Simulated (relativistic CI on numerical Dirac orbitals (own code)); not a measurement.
# Forbidden transitions in Rn58+

Method of calculation: Dirac-Coulomb-Breit CI, separate exchange-only KLI orbitals for each configuration, model QED, unscaled Slater integrals (own radial code, finite nucleus).

Configurations in the expansion (outside the closed core [Ne]): 3s2 3p6 3d10, 3s2 3p6 3d9 4s, 3s2 3p6 3d9 4p, 3s2 3p6 3d9 4d, 3s2 3p5 3d10 4s, 3s2 3p6 3d9 4f, 3s2 3p5 3d10 4p, 3s2 3p6 3d8 4s2, 3s2 3p5 3d10 4d, 3s2 3p6 3d8 4s 4p, 3s 3p6 3d10 4s, 3s2 3p6 3d9 5s, 3s2 3p5 3d10 4f, 3s2 3p6 3d8 4p2, 3s2 3p6 3d8 4s 4d, 3s2 3p6 3d9 5p. Levels of other configurations are missing.

| λ vac (Å) | Lower | Upper | Type | A (s⁻¹) | E lower (Ry) | E upper (Ry) |
| --- | --- | --- | --- | --- | --- | --- |
| 2.8434 | 3s2 3p6 3d10 1S_0 [1] | 3s2 3p5 3d10 4f 3F_2 [109] | E2 | 1.41e+12 | 0.000 | 320.490 |
| 3.3312 | 3s2 3p6 3d10 1S_0 [1] | 3s2 3p5 3d10 4f 1D_2 [83] | E2 | 1.83e+12 | 0.000 | 273.558 |
| 4.0779 | 3s2 3p6 3d10 1S_0 [1] | 3s2 3p5 3d10 4p 3D_2 [39] | E2 | 1.00e+11 | 0.000 | 223.465 |
| 4.1538 | 3s2 3p6 3d10 1S_0 [1] | 3s2 3p6 3d9 4d 3F_2 [32] | E2 | 6.43e+10 | 0.000 | 219.380 |
| 4.2840 | 3s2 3p6 3d10 1S_0 [1] | 3s2 3p6 3d9 4d 1D_2 [25] | E2 | 8.68e+10 | 0.000 | 212.712 |
| 4.9801 | 3s2 3p6 3d9 4s 3D_3 [2] | 3s2 3p6 3d8 4s2 3P_1 [127] | E2 | 1.83e+10 | 168.895 | 351.878 |
| 4.9828 | 3s2 3p6 3d9 4s 3D_3 [2] | 3s2 3p6 3d8 4s2 1G_4 [126] | E2 | 4.87e+09 | 168.895 | 351.778 |
| 4.9876 | 3s2 3p6 3d9 4s 1D_2 [3] | 3s2 3p6 3d8 4s2 1G_4 [126] | E2 | 1.42e+10 | 169.072 | 351.778 |
| 4.9936 | 3s2 3p6 3d9 4s 3D_3 [2] | 3s2 3p6 3d8 4s2 3P_2 [124] | E2 | 1.60e+10 | 168.895 | 351.383 |
| 4.9997 | 3s2 3p6 3d9 4p 3F°_3 [5] | 3s2 3p6 3d8 4s 4p 3H°_5 [141] | E2 | 1.62e+10 | 178.355 | 360.620 |
| 5.0072 | 3s2 3p6 3d9 4s 3D_2 [7] | 3s2 3p6 3d8 4s2 3F_2 [147] | E2 | 2.75e+10 | 179.097 | 361.089 |
| 5.0150 | 3s2 3p6 3d9 4p 3F°_4 [10] | 3s2 3p6 3d8 4s 4p 3H°_6 [196] | E2 | 1.59e+10 | 195.026 | 376.735 |
| 5.0179 | 3s2 3p6 3d9 4s 3D_3 [2] | 3s2 3p6 3d8 4s2 3F_3 [123] | E2 | 1.13e+10 | 168.895 | 350.497 |
| 5.0228 | 3s2 3p6 3d9 4s 1D_2 [3] | 3s2 3p6 3d8 4s2 3F_3 [123] | E2 | 7.78e+09 | 169.072 | 350.497 |
| 5.0471 | 3s2 3p6 3d9 4p 3F°_4 [10] | 3s2 3p6 3d8 4s 4p 5G°_5 [179] | E2 | 1.09e+10 | 195.026 | 375.577 |
| 5.0881 | 3s2 3p6 3d10 1S_0 [1] | 3s2 3p6 3d9 4s 3D_2 [7] | E2 | 1.53e+10 | 0.000 | 179.097 |
| 5.2772 | 3s2 3p6 3d9 4s 3D_2 [7] | 3s2 3p6 3d8 4s2 1G_4 [126] | E2 | 1.81e+10 | 179.097 | 351.778 |
| 5.2860 | 3s2 3p6 3d9 4s 3D_1 [6] | 3s2 3p6 3d8 4s2 3P_2 [124] | E2 | 1.33e+10 | 178.991 | 351.383 |
| 5.2874 | 3s2 3p6 3d9 4s 1D_2 [3] | 3s2 3p6 3d8 4s2 1D_2 [113] | E2 | 2.83e+10 | 169.072 | 341.421 |
| 5.2955 | 3s2 3p6 3d9 4p 3P°_2 [4] | 3s2 3p6 3d8 4s 4p 3D°_1 [121] | E2 | 2.07e+10 | 178.264 | 350.346 |
| 5.2979 | 3s2 3p6 3d9 4p 3F°_3 [5] | 3s2 3p6 3d8 4s 4p 3F°_2 [122] | E2 | 2.14e+10 | 178.355 | 350.360 |
| 5.3006 | 3s2 3p6 3d9 4p 3F°_3 [5] | 3s2 3p6 3d8 4s 4p 3D°_3 [120] | E2 | 9.44e+09 | 178.355 | 350.272 |
| 5.3084 | 3s2 3p6 3d9 4s 3D_3 [2] | 3s2 3p6 3d8 4s2 3F_4 [112] | E2 | 2.42e+10 | 168.895 | 340.560 |
| 5.3139 | 3s2 3p6 3d9 4s 1D_2 [3] | 3s2 3p6 3d8 4s2 3F_4 [112] | E2 | 1.03e+10 | 169.072 | 340.560 |
| 5.3166 | 3s2 3p6 3d9 4s 3D_2 [7] | 3s2 3p6 3d8 4s2 3F_3 [123] | E2 | 1.00e+10 | 179.097 | 350.497 |
| 5.3197 | 3s2 3p6 3d9 4p 3P°_2 [4] | 3s2 3p6 3d8 4s 4p 3D°_3 [119] | E2 | 2.93e+10 | 178.264 | 349.565 |
| 5.3207 | 3s2 3p6 3d9 4p 3P°_2 [4] | 3s2 3p6 3d8 4s 4p 3D°_2 [118] | E2 | 1.31e+10 | 178.264 | 349.532 |
| 5.3247 | 3s2 3p6 3d9 4p 3F°_3 [5] | 3s2 3p6 3d8 4s 4p 3F°_4 [117] | E2 | 2.60e+10 | 178.355 | 349.496 |
| 5.3363 | 3s2 3p6 3d9 4p 3F°_4 [10] | 3s2 3p6 3d8 4s 4p 5F°_5 [151] | E2 | 1.23e+10 | 195.026 | 365.794 |
| 5.3898 | 3s2 3p6 3d10 1S_0 [1] | 3s2 3p6 3d9 4s 1D_2 [3] | E2 | 2.05e+10 | 0.000 | 169.072 |

Terms are leading LS components. Brackets give the number of a level in order of energy, since labels repeat. The list gives strong lines, with weight on those to low levels, among the lowest 200 of 455 levels, so that lines to higher ones, which can be the strongest, are missing. Levels whose partners in the same complex of configurations lie outside the list can be far off, and so can their lines. Rates are taken at the computed energies, electric ones in the length gauge.

At this charge energies of transitions that change n are usually good to better than 1 %, and those within a shell (Δn = 0) to a few per cent.

LS names give the leading component of a level, which can be under half, so a name can repeat, a term be missing and a line seem to break the LS rules.

Time and hardware: the calculation behind this took 0.68 s of wall time on one thread (processor not recorded).
